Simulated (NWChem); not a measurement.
```json
[
 {"": "A", "SMILES": "O[SiH2]O", "formula": "SiH4O2", "geometry optimised at": "PBE0/def2-SVP"},
 {"": "B", "SMILES": "[NH2][Sn][SiH3]", "formula": "SnSiNH5, singlet", "geometry optimised at": "PBE-D3(BJ)/def2-SVP"},
 {"": "C", "SMILES": "[S]=[Mo]([SH])([OH])=[S]", "formula": "MoH2S3O", "geometry optimised at": "PBE0/def2-SVP"},
 {"": "D", "SMILES": "[NH]=[W](=[NH])([OH])[F]", "formula": "WN2H3OF", "geometry optimised at": "PBE0/def2-SVP"}
]
```

Problem. Rank by dipole moment, lowest first, as NWChem gives it at HCTH/407/def2-SVP; def2 core potentials past Kr. Flexible species stand in one conformer each, which need not be the lowest.

Solution. A (1.09 D), B (1.89 D), C (2.23 D), D (3.26 D)
